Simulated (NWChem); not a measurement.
|  | SMILES | formula | geometry optimised at |
|---|---|---|---|
| A | O=C(O)[SiH2]Cl | CH3ClO2Si | B3LYP/6-31G* (spherical d) |
| B | N(=C/[SiH2]F)/C#N | C2H3FN2Si | B3LYP/6-31G* (spherical d) |
| C | F[Si@@H]1C=NC=N1 | C2H3FN2Si | B3LYP/6-31G* (spherical d) |
| D | F[SiH2]/N=C/C#N | C2H3FN2Si | B3LYP/6-31G* (spherical d) |

Q: Rank by solvation free energy in water, lowest first, as NWChem gives it at B3LYP/6-31G* with SMD on gas-phase geometries. Flexible species stand in one conformer each, which need not be the lowest.

A: A (-4.3 kcal/mol), C (-3.7 kcal/mol), D (-1.8 kcal/mol), B (-1.2 kcal/mol)
